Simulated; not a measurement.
Reactions of `[SiH3]NBS`.

Computed with an electronic-structure code on PBE0-D4/def2-TZVP structures; ΔE is electronic, products minus reactants. CCSD(T)/CBS is the MP2 limit (def2-TZVPP, def2-QZVPP) plus CCSD(T) − MP2 in def2-TZVPP, frozen cores. This one scheme is used for every species. Double bonds are as drawn, so ΔE can hold a change between cis and trans. Functionals use def2-TZVPP. Open shells (•) are unrestricted, without spin–orbit coupling. Elements past krypton have def2 core potentials. For Ge, Se, Sn outer-core shells are correlated without core-valence functions, which leaves a few kJ/mol of doubt a bond. Scalar relativity is left out up to krypton. One conformer a species, not always the lowest.

```json
{"reaction": "`[SiH3]NBS` → `[BH]S`• + `[NH][SiH3]`•", "CCSD(T)/CBS(def2) (kJ/mol)": "594"}
{"reaction": "`[SiH3]NBS` + `CO[SiH2]C` → `C[SiH2]O[SiH3]` + `CNBS`", "CCSD(T)/CBS(def2) (kJ/mol)": "?"}
{"reaction": "`[SiH3]NBS` + `O[Si]O` → `O[Si]O[SiH3]` + `NBS`", "CCSD(T)/CBS(def2) (kJ/mol)": "-53"}
{"reaction": "`[SiH3]NBS` + `C[O][SnH2][SeH]` → `[SiH3]NB[SeH]` + `C[O][SnH2][SH]`", "CCSD(T)/CBS(def2) (kJ/mol)": "29"}
{"reaction": "`[SiH3]NBS` + `C/N=C\\[SiH3]` → `BN[SiH3]` + `C/N=C\\[SiH2]S`", "CCSD(T)/CBS(def2) (kJ/mol)": "12"}
{"reaction": "`[SiH3]NBS` + `CCCCF` → `FCCBS` + `CCN[SiH3]`", "CCSD(T)/CBS(def2) (kJ/mol)": "?"}
{"reaction": "`[SiH3]NBS` + `O=C(O)O[SiH3]` → `OBN[SiH3]` + `O=C(S)O[SiH3]`", "CCSD(T)/CBS(def2) (kJ/mol)": "?"}
{"reaction": "`[SiH3]NBS` + `[CH3][Ge][OH]` → `[CH3][Ge][O][SiH3]` + `NBS`", "CCSD(T)/CBS(def2) (kJ/mol)": "-55"}
{"reaction": "`[SiH3]NBS` + `CC(N)N` → `CC(N)N[SiH3]` + `NBS`", "CCSD(T)/CBS(def2) (kJ/mol)": "-1"}
{"reaction": "`[SiH3]NBS` + `C[O][AlH][Cl]` → `SB[O][AlH][Cl]` + `CN[SiH3]`", "CCSD(T)/CBS(def2) (kJ/mol)": "-27"}
```

Fill in the missing values. (Estimate.)

Computed: `[SiH3]NBS` + `CO[SiH2]C` → `C[SiH2]O[SiH3]` + `CNBS`: -86.4 kJ/mol; `[SiH3]NBS` + `CCCCF` → `FCCBS` + `CCN[SiH3]`: +145.7 kJ/mol; `[SiH3]NBS` + `O=C(O)O[SiH3]` → `OBN[SiH3]` + `O=C(S)O[SiH3]`: -29.1 kJ/mol.

Largest T1 diagnostic: 0.018, for `[BH]S`•.

Wall times of runs on species here (4 to 15 atoms): PBE0-D4/def2-TZVPP single point (28 runs), 0.6 to 10 s each on 2 to 4 threads; MP2/def2-QZVPP single point (23 runs), 4.1 to 50 s each on 2 to 4 threads, plus one NVIDIA H100 GPU for 3 of the runs; PBE0-D4/def2-TZVP relaxation (28 runs), 4.8 s to 1.7 min each on 2 to 4 threads, plus one NVIDIA H100 GPU for one of the runs; PBE0-D4/def2-TZVP vibrational analysis (23 runs), 16 s to 7.9 min each on 2 to 4 threads. They ran on various AMD EPYC, Arm Neoverse and Intel Xeon processors (where recorded). Some hosts and some GPUs were shared, so the times are rough. The program was a development build.
